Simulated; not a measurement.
Q: Lr61+, configuration [Kr] 4d6 (the NIST ground configuration). Calculated with a radial shooting solver on a logarithmic mesh with Libxc functionals: scalar-relativistic Kohn-Sham, BLYP, spin-polarised, spherical densities, finite nucleus; open shells are filled with parallel spins first (spin-orbit coupling, left out, can overturn this in heavy ions); Fermi nuclear charge, rms radius 5.95 fm (estimated from 0.836 A^(1/3) + 0.57 fm). Some entries of the table are withheld. Estimate them.

orbital,occ.,eigenvalue (hartree),<r> (bohr)
1s up,1,-5779.520,0.01143
1s down,1,-5779.515,0.01143
2s up,1,-1234.472,0.04789
2s down,1,-1234.223,0.04788
2p up,3,-1004.647,0.04631
2p down,3,-1004.422,0.04630
3s up,1,-414.2534,0.1230
3s down,1,-414.1213,0.1230
3p up,3,-351.4596,0.1294
3p down,3,-351.3152,0.1294
3d up,5,-307.5124,0.1182
3d down,5,-307.2940,0.1181
4s up,1,-190.6706,0.2486
4s down,1,-190.0709,0.2486
4p up,3,-168.0360,(1)
4p down,3,-167.4457,(2)
4d up,5,-150.6071,0.2649
4d down,1,-150.0130,0.2650
5s up,0,-108.6247,0.4290
5s down,0,-108.3356,0.4300
5p up,0,-98.51684,0.4585
5p down,0,-98.27581,0.4599

A: 
(1) 4p up <r> (bohr): 0.2658
(2) 4p down <r> (bohr): 0.2660

Run time: the run behind this needed 0.2 s of wall time on one thread (processor not recorded).
